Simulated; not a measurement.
Reaction (cleavage of the Si–Si bond): `C=C[Si](N)(O)[SiH3]` + HCl → `C=C[Si](N)(O)Cl` + SiH₄

Isolated molecules relaxed with PBE0-D4/def2-TZVP; ΔE leaves out vibrations. CCSD(T)/CBS adds triple-zeta CCSD(T) − MP2 to the extrapolated MP2 energy (def2 sets, frozen cores). This one scheme is used for every species. Functionals use def2-TZVPP. B3LYP here is the variant with VWN-RPA as its local correlation; programs differ in this. Each species was taken in one conformer, which may not be the lowest.

```csv
level,ΔE (kcal/mol)
PBE-D4,-25.2
B3LYP-D4,-28.4
```

(1) What does CCSD(T)/CBS give? (Estimate.)

Largest T1 diagnostic among the species: 0.012.

Results:

(1) Computed: -28.9 kcal/mol. The listed levels differ from it by 3.7, 0.5 kcal/mol.

In def2-TZVPP, CCSD(T) changes the Hartree–Fock value by +5.0 kcal/mol (the triples alone add +0.5 kcal/mol) and MP2 changes it by +2.9 kcal/mol. From PBE to PBE0 (25 % exact exchange), in def2-TZVPP and without D4, ΔE moves by −1.6 kcal/mol.

CCSD(T)/CBS has its own doubt, a few kJ/mol and more with outer-core shells, so smaller differences from it don't rank the levels.

Wall-clock times of runs on species here: PBE0-D4/def2-TZVP relaxation (4 runs), 0.65 to 34 s each. They ran on 2 threads of AMD EPYC 7R13 (where recorded), plus one NVIDIA H100 GPU for 2 of the runs. Some shared hosts and GPUs; development build.
